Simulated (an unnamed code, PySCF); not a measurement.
Complex: H2O (SMILES O) (first 3 atoms) with C3H6O (SMILES CC(C)=O); geometry from B3LYP-D3(BJ)/def2-TZVP, rigid monomers moved along the line of their centres of mass till H2···O7 is 2.63 Å.
(charge 0, multiplicity 1):
```xyz
13

O     -0.717     0.585     0.451
H     -0.625    -0.067     1.168
H     -0.588     0.095    -0.366
C      0.511     1.122     4.261
C      0.350    -0.367     4.429
C      0.708    -0.944     5.776
O     -0.054    -1.080     3.532
H      1.456     1.459     4.692
H      0.443     1.406     3.213
H     -0.287     1.623     4.818
H      0.404    -1.986     5.834
H      1.789    -0.872     5.922
H      0.242    -0.368     6.578
```

Counterpoise-corrected where a basis set is named; no monomer relaxation.

Correlated levels freeze the cores.

Run with the unnamed code (Gaussian orbitals); PySCF for the dispersion terms. Values without a source in brackets are computed.

Problem. Estimate the interaction energy that CCSD(T)/aug-cc-pVDZ returns for this input.

Solution. -169 meV

Problem. What interaction energy does PBE-D3(BJ)/def2-TZVPPD give?

Solution. -187 meV

Problem. What interaction energy does B3LYP-D3(BJ)/def2-TZVPPD give?

Solution. -182 meV

The unnamed code is a quantum-chemistry and plane-wave program.
